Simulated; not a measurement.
`C[SiH2]C(F)S` + H₂ → `FCS` + `C[SiH3]` at 600 K and 1 bar (hydrogenolysis of a C–Si bond).

Program: an electronic-structure code. Geometries: PBE0-D4/def2-TZVP. ΔE: electronic, gas phase. CBS: MP2 limit from def2 TZ/QZ plus the TZ coupled-cluster correction, frozen cores. This one scheme is used for every species. One conformer a species, not always the lowest.

```tsv
species	CCSD(T)/CBS energy (Eh)	H − E (kJ/mol)	S (J/(mol·K))
`C[SiH2]C(F)S`	-866.96013	287.6	466.5
H₂	-1.17544	43.9	150.8
`FCS`	-537.40796	138.0	320.3
`C[SiH3]`	-330.73916	199.7	315.0
```

H − E and S are ideal-gas, rigid-rotor, harmonic terms from PBE0-D4/def2-TZVP, for one conformer and one mirror image of each species. For small species the MP2-based limit differs from directly extrapolated CCSD(T) by up to some mEh (0.8 for H₂); such offsets cancel only in part. 1 Eh = 2625.50 kJ/mol, R = 8.31446 J/(mol·K).

**Question.** By hand: ΔE, ΔH, ΔS and ΔG.

**Answer.** ΔE = (-537.40796) + (-330.73916) − (-866.96013) − (-1.17544) = -0.01155 Eh = -30.3 kJ/mol. Δ(H − E) = 138.0 + 199.7 − 287.6 − 43.9 = 6.2, so ΔH = -24.1 kJ/mol. ΔS = 320.3 + 315.0 − 466.5 − 150.8 = 18.0 J/(mol·K). ΔG = -24.1 − 600 × (18.0)/1000 = -34.9 kJ/mol.

**Question.** By hand: the equilibrium constant, and the temperature at which ΔG would vanish if ΔH and ΔS stayed fixed.

**Answer.** log₁₀ K = −ΔG/(RT ln 10) = 3.0. ΔH and −TΔS have one sign here, so there is no such temperature.

TΔS isn't small against ΔH here. A doubt of 5 kJ/mol in ΔE shifts log₁₀ K by 0.4 here. Other conformers and mirror images would add mixing entropy, several J/(mol·K) or more a flexible species. Modes under 60 cm⁻¹, often nearly free rotors, make the harmonic entropy too high. These are equilibria of isolated gas molecules and say nothing of rates. Largest T1 diagnostic: 0.012 (customary marks: 0.02 for closed shells, 0.045 for open ones).

Wall-clock times of runs on species here (2 to 12 atoms): PBE0-D4/def2-TZVP relaxation (4 runs), 0.15 to 15 s each; PBE0-D4/def2-TZVP vibrational analysis (4 runs), 0.15 s to 3.7 min each. They ran on 2 to 4 threads of various Arm Neoverse and Intel Xeon processors (where recorded). Some hosts were shared with other jobs. The program was a development build.
